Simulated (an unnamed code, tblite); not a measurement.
Species of one formula, C8H16Br4O2Ti (singlet), each relaxed with PBE-D4/def2-SVP in the unnamed code.

The xTB rows come from tblite. Correlated methods freeze 51 core orbitals; core or outer-core shells of Br, Ti are correlated, in sets that lack core-valence functions. Single mean-field runs in def2-TZVP are fitted with def2-universal-jkfit.

A: At MP2/def2-SVP the test of the restricted singlet for broken spin symmetry was undecided. B: At MP2/def2-SVP the test of the restricted singlet for broken spin symmetry was undecided.

Other spin states weren't relaxed.

A: trans-Ti(THF)2Br4 (C₈H₁₆Br₄O₂Ti)

B: cis-Ti(THF)2Br4 (C8H16Br4O2Ti)

Q: Estimate their order by electronic energy at PBE0-D4/def2-TZVP, counted from the lowest.

A: A (0.00) < B (0.06), in eV.

Q: Do the other levels pick the same lowest one?

A: Not GFN1-xTB, RPA@PBE/def2-SVP, MP2/def2-SVP. Energies above each level's lowest (eV):

```csv
level,A,B
GFN1-xTB,0.25,0.00
GFN2-xTB,0.00,0.14
HF/STO-3G,0.00,0.37
HF/def2-SVP,0.00,0.20
LDA (SPW92)/def2-TZVP,0.00,0.09
PBE-D4/def2-SVP,0.00,0.02
PBE-D4/def2-TZVP,0.00,0.05
r2SCAN-D4/def2-TZVP,0.00,0.04
PBE0-D4/def2-SVP,0.00,0.04
PBE0-D4/def2-TZVP,0.00,0.06
RPA@PBE/def2-SVP,0.02,0.00
MP2/def2-SVP,0.13,0.00
```
Point groups (tolerance 0.1 Å): A D2, B not assigned. A and B have the same bonds, so they are conformers or stereoisomers.

The unnamed code was a development build.
